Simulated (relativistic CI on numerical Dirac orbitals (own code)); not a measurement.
**Sensitivity of the levels of Db²⁴⁺ to α and to the nuclear radius**

Computed by Dirac-Coulomb-Breit CI, orbitals from a KLI potential per configuration, derivatives by finite differences, unscaled Slater integrals, QED left out (own radial code, finite nucleus).

Configuration list (outside the closed core [Xe] 4f14 5d10): 5f6s², 5f³, 5f²6s, 5f6s6p, 6s²6p, 5f²6p, 5f6s6d, 5f6p², 6p³. Double excitations out of closed p, d and f shells are left out; levels of such configurations are missing from the list, as are those of other unlisted configurations, and high levels can miss mixing partners.

With x = (α/α₀)² − 1 an excitation energy changes as ω = ω₀ + qx; K = 2q/ω₀ is the relative enhancement. Terms are leading LS components, so labels can repeat. The field-shift factor is F = δν/δ⟨r²⟩ for the transition from the lowest level.

Lowest level 5f6s² ²F°5/2.

```
       Level  ω₀ (cm⁻¹)   q (cm⁻¹)     K  F (GHz/fm²)
 5f²6s ⁴H7/2    28462.4     926900  65.1        -4790
 5f²6s ⁴H9/2    36865.3     932400  50.6        -4810
5f6s² ²F°7/2    40922.7      33780  1.65         19.9
 5f²6s ⁴F3/2    43455.4     928000  42.7        -4780
 5f²6s ⁴F5/2    50057.2     931700  37.2        -4800
5f²6s ⁴H11/2    69074.9     961600  27.8        -4770
 5f²6s ⁴H9/2    73083.2     959800  26.3        -4780
 5f²6s ⁴F7/2    74854.5     958400  25.6        -4770
  5f³ ⁴I°9/2    79674.2  1.864e+06  46.8        -9660
 5f²6s ²H9/2    82682.7     967800  23.4        -4820
 5f²6s ²F5/2    85430.4     962200  22.5        -4810
 5f²6s ²G7/2    86880.9     965800  22.2        -4810
 5f²6s ⁴P1/2    87163.1     934500  21.4        -4790
```

At this charge transitions that keep the count of f electrons are usually good to a few per cent. Terms inside the open d or f shell come out 10 to 20 % too wide with unscaled integrals. Levels that differ in their count of f electrons can be misplaced by several ten thousand cm⁻¹, since the correlation energy of f electrons is missing or only estimated; rates across such gaps can be off by orders of magnitude.
